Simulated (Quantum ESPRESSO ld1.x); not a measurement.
Results of a calculation; reference values are marked as such.
Excited configurations of Ac85+: one electron is placed in a higher orbital outside [He] 2s1. The ground configuration is [He] 2s2. Code: ld1.x of Quantum ESPRESSO 7.5. Model: Dirac Kohn-Sham, LDA (Slater exchange, Perdew-Zunger correlation), spin-unpolarised, spherical densities, point nucleus; open shells fill j = l - 1/2 first. Excitation = E - E(ground); binding = E(ion) - E, where the ion is the core of charge +86; n* = 86/sqrt(2 binding) in atomic units. These energies are relativistic, and a one-electron ion of charge +86 with no core already has n* below n in this formula (Dirac formula, point nucleus: 3p1/2 2.831, 4d3/2 3.937, 5s1/2 4.809, 5p1/2 4.809, 6d3/2 5.924, 6f5/2 5.958, 7s1/2 6.800, 7p1/2 6.800, 7d3/2 6.920, 7f5/2 6.955).

outer orbital,excitation (eV),binding (eV),n*,eigenvalue (eV)
3p1/2,17262.3,12713.3,2.813,-12630.7
4d3/2,23470,6505.5,3.933,-6463.7
5s1/2,25575,4400.4,4.782,-4376.9
5p1/2,25591,4384.2,4.791,-4359.9
6d3/2,27104,2872.0,5.919,-2855.9
6f5/2,27142,2833.7,5.959,-2816.9
7s1/2,27782,2194.0,6.772,-2182.7
7p1/2,27787,2188.3,6.781,-2176.8
7d3/2,27871,2104.3,6.915,-2092.9
7f5/2,27895,2080.4,6.955,-2068.7

The Delta-SCF ionisation energy is 29976 eV (NIST Atomic Spectra Database: 29850 eV, theoretical). Self-interaction in the functional shifts the binding energies and quantum defects, so they are the method's values and not measured ones. Spin polarisation and multiplet splitting are left out, so open shells lie too high by an amount that depends on their filling. Nuclear size, the Breit interaction and QED, all absent here, shift the 1s and 2s values of heavy ions.

Beside tabulated values, note that spin-unpolarised runs miss the spin-polarisation part of the exchange energy of open shells.

Run times: 12 timed runs behind this needed 0.57 to 0.65 s of wall time each (median 0.59 s), on one thread (processor not recorded).
